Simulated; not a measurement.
Reaction (redistribution): `[CH3][Ga]([NH2])[Cl]` + `[F][In]([F])[I]` → `[CH3][Ga]([Cl])[I]` + `[NH2][In]([F])[F]`

Calculated with an electronic-structure code (gas phase, PBE0-D4/def2-TZVP geometries, no zero-point term in ΔE). CCSD(T)/CBS is the MP2 limit (def2-TZVPP, def2-QZVPP) plus CCSD(T) − MP2 in def2-TZVPP, frozen cores. Functionals use def2-TZVPP. Elements past krypton have def2 core potentials. For Ga, I, In outer-core shells are correlated without core-valence functions, which leaves a few kJ/mol of doubt a bond. Scalar relativity is left out up to krypton. Each species was taken in one conformer, which may not be the lowest.

| level | ΔE (kcal/mol) |
| --- | --- |
| PBE0-D4 | 9.0 |
| MP2/def2-SVP | 11.1 |
| SCS-MP2/def2-TZVPP | 8.6 |
| SCS-MP2/def2-QZVPP | 9.5 |

Task: What does CCSD(T)/CBS give? (Estimate.)

Result: the program gave: +10.0 kcal/mol. The listed levels differ from it by -1.0, 1.1, -1.4, -0.5 kcal/mol.

Largest T1 diagnostic among the species: 0.016.

Leaving LDA and LC-ωPBE aside and taking each functional with its dispersion term where it has one, the values, not all of them listed here, spread over 2.3 kcal/mol, from revPBE-D4 to BHLYP-D4. LDA lies +1.2 kcal/mol from PBE without D4. At CCSD(T), def2-SVP lies +1.4 kcal/mol from the extrapolated value and def2-TZVPP −1.3 kcal/mol.

CCSD(T)/CBS has its own doubt, a few kJ/mol and more with outer-core shells, so smaller differences from it don't rank the levels.

Wall times of runs on species here (4 to 9 atoms): revPBE-D4/def2-TZVPP single point (4 runs), 0.8 to 3.4 s each; PBE0-D4/def2-TZVP vibrational analysis (4 runs), 23 s to 4.1 min each. They ran on 2 to 4 threads of Arm Neoverse V2 or Intel Xeon Platinum 8488C (where recorded). Some hosts were shared with other jobs. The program was a development build.
